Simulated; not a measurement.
Reactions of CH4AlFOS (`[OH][Al]([SH])[CH2]F`).

Program: an electronic-structure code. Geometries: PBE0-D4/def2-TZVP. ΔE: electronic, gas phase. CCSD(T)/CBS adds triple-zeta CCSD(T) − MP2 to the extrapolated MP2 energy (def2 sets, frozen cores). This one scheme is used for every species. DFT in def2-TZVPP. Triplets are unrestricted, without spin–orbit coupling. Each species was taken in one conformer, which may not be the lowest.

| reaction | CCSD(T)/CBS(def2) (eV) |
| --- | --- |
| `[OH][Al]([SH])[CH2]F` + `C=CC=S` → `C=C(C=S)CF` + `[OH][AlH][SH]` | -0.09 |
| `[OH][Al]([SH])[CH2]F` + NH₃ → `[NH2][Al]([SH])[CH2]F` + H₂O | ? |
| `[OH][Al]([SH])[CH2]F` → `[CH]F` + `[OH][AlH][SH]` | ? |
| `[OH][Al]([SH])[CH2]F` + `N=C=O` → `O=C=NCF` + `[OH][AlH][SH]` | 0.25 |
| `[OH][Al]([SH])[CH2]F` + H₂ → `[OH][AlH][CH2]F` + H₂S | 0.97 |
| `[OH][Al]([SH])[CH2]F` → `[CH2]` (triplet) + `[OH][Al]([F])[SH]` | 1.77 |

(1) Fill in the missing values. (An estimate is asked.)

Largest T1 diagnostic: 0.018, for `N=C=O`.

Answers

(1) The calculation gave: `[OH][Al]([SH])[CH2]F` + NH₃ → `[NH2][Al]([SH])[CH2]F` + H₂O: +0.39 eV; `[OH][Al]([SH])[CH2]F` → `[CH]F` + `[OH][AlH][SH]`: +3.86 eV.

Wall times of runs on species here (2 to 11 atoms): PBE0-D4/def2-TZVPP single point (15 runs), 0.05 to 4.8 s each; PBE0-D4/def2-TZVP vibrational analysis (13 runs), 0.15 s to 2.2 min each. They ran on 2 to 4 threads of various AMD EPYC, Arm Neoverse and Intel Xeon processors (where recorded). Some hosts were shared, and the program was a development build.
